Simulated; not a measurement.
Input (FCI/STO-3G):

Input:
```yaml
crystal:
  periodic: [false, false, false]
  atoms:
    - {symbol: Si, position_ang: [-1.58994542, 0.17812781, -0.03070299]}
    - {symbol: Ge, position_ang: [0.64894443, -0.03240287, 0.01452424]}
    - {symbol: H, position_ang: [-1.76202340, -1.34954123, -0.11051380]}
    - {symbol: H, position_ang: [1.60346683, -1.27846952, -0.02336670]}
    - {symbol: H, position_ang: [1.65157078, 1.17111330, 0.09894678]}
basis:
  gaussian:
    orbitals: STO-3G
total_charge: -1
magnetization: {spin_polarized: false}
correlation: {method: fci, electrons: outside_noble_gas}
```

Output:

```
Functional definition: HF
integrals: 0.01 GiB planned
434 factors; integrals over basis functions are off by at most 3.5e-8 eV
mean field: 0.10 GiB planned
mean field evaluation 1: about -63642.4287 eV, gradient 7.1e0 eV
mean field evaluation 2: about -63642.4461 eV, gradient 7.1e0 eV
mean field evaluation 4: about -63642.7669 eV, gradient 1.3e0 eV
mean field evaluation 8: about -63642.7777 eV, gradient 3.0e-3 eV
mean field -63642.77770734 eV, -2338.8289421207 hartree, gradient 3.7e-6 eV, S^2 0.000000; 0 other end points of the search recorded, 0 dependent functions left out; unrestricted orbitals would lower it
mean field evaluation 16: about -63643.0981 eV, gradient 4.7e-1 eV
19 core orbitals not correlated, not the lowest: weight in the atoms' cores, before any rotation towards them, 0.801 or more for the frozen orbitals, at most 0.192 for the correlated occupied ones
reference -63642.77770734 eV, -2338.8289421207 hartree; 6, 6 occupied and 5, 5 virtual orbitals, 434 factors
configuration interaction: 0.07 GiB planned
state -63646.02549923 eV, -2338.9482962713 hartree
Total energy: -63646.02549923 eV, -2338.9482962713 hartree
```

It need not be the lowest isomer of its formula. Whether it binds its extra electron was not tested at this geometry.
